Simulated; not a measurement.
Consider the ligand exchange at a W–F bond: `[OH][W]([OH])([OH])([F])=[S]` + CH₃OH → `C[O][W]([OH])([OH])([OH])=[S]` + H–F.

Calculated with an electronic-structure code (gas phase, PBE0-D4/def2-TZVP geometries, no zero-point term in ΔE). CCSD(T)/CBS adds triple-zeta CCSD(T) − MP2 to the extrapolated MP2 energy (def2 sets, frozen cores). This one scheme is used for every species. Functionals use def2-TZVPP. HSE06 is defined as in plane-wave codes. Elements past krypton have def2 core potentials. For W outer-core shells are correlated without core-valence functions, which leaves a few kJ/mol of doubt a bond. One conformer a species, not always the lowest.

`[OH][W]([OH])([OH])([F])=[S]`:

Z-matrix (Å, degrees):
```
W
O 1 1.862
O 1 1.894 2 89.7
S 1 2.116 2 102.9 3 110.9
O 1 1.894 2 89.7 3 -138.2
F 1 1.906 2 155.6 3 -69.0
H 1 2.493 2 109.0 3 -5.0
H 1 2.494 2 109.1 3 -133.2
H 2 0.961 1 127.5 3 69.0
```

CH₃OH:

Cartesian coordinates in Å:
```
C 0.143 -0.317 0.076
O -0.829 0.588 -0.395
H -0.260 -1.321 -0.065
H 0.357 -0.183 1.144
H 1.085 -0.247 -0.482
H -0.496 1.480 -0.279
```

`C[O][W]([OH])([OH])([OH])=[S]`:

Cartesian coordinates in Å:
```
C -1.502 -1.552 0.259
O -1.105 -0.234 0.511
W 0.301 0.857 -0.028
O 1.404 0.339 1.449
O 2.002 1.023 -0.905
O -0.167 0.324 -1.801
S -0.394 2.826 0.380
H -0.844 -2.256 0.777
H -2.525 -1.687 0.615
H -1.460 -1.742 -0.819
H 1.030 0.465 2.327
H 2.728 1.233 -0.310
H 0.534 0.405 -2.455
```

H–F:

Z-matrix (Å, degrees):
```
F
H 1 0.920
```

| level | ΔE (kcal/mol) |
| --- | --- |
| HSE06 | 6.5 |
| CCSD/CBS(def2) | 4.4 |

(1) What does CCSD(T)/CBS give? (An estimate is asked.)

Largest T1 diagnostic among the species: 0.022, so the coupled-cluster value is less sure than usual.

## Answers

(1) Computed: +3.3 kcal/mol. The listed levels differ from it by 3.2, 1.1 kcal/mol.

In def2-TZVPP, CCSD(T) changes the Hartree–Fock value by −6.2 kcal/mol (the triples alone add −1.1 kcal/mol) and MP2 changes it by −8.0 kcal/mol. At CCSD(T), def2-SVP lies +1.6 kcal/mol from the extrapolated value and def2-TZVPP −0.4 kcal/mol. The D4 term adds −2.7 kcal/mol with B3LYP and −1.6 kcal/mol with PBE0; it sums over pairs of atoms, weighted by their polarisabilities, and B3LYP, whose exchange is more repulsive, gets the larger term.

CCSD(T)/CBS has its own doubt, a few kJ/mol and more with outer-core shells, so smaller differences from it don't rank the levels.

B3LYP here is the variant with VWN-RPA as its local correlation; programs differ in this.

Wall-clock times of runs on species here (2 to 13 atoms): PBE0-D4/def2-TZVPP single point (4 runs), 0.15 to 4.6 s each on 2 to 4 threads, plus one NVIDIA H100 GPU for one of the runs; CCSD(T)/def2-SVP single point (4 runs), 0.15 to 16 s each on 2 to 4 threads, plus one NVIDIA H100 GPU for one of the runs; PBE0-D4/def2-TZVP relaxation (4 runs), 0.76 s to 2.1 min each on 2 to 4 threads, plus one NVIDIA H100 GPU for one of the runs; PBE0-D4/def2-TZVP vibrational analysis (4 runs), 1.2 s to 3.6 min each on 2 to 4 threads, plus one NVIDIA H100 GPU for one of the runs. The processor was Intel Xeon Platinum 8259CL (where recorded). Some hosts and some GPUs were shared with other jobs. The program was a development build.
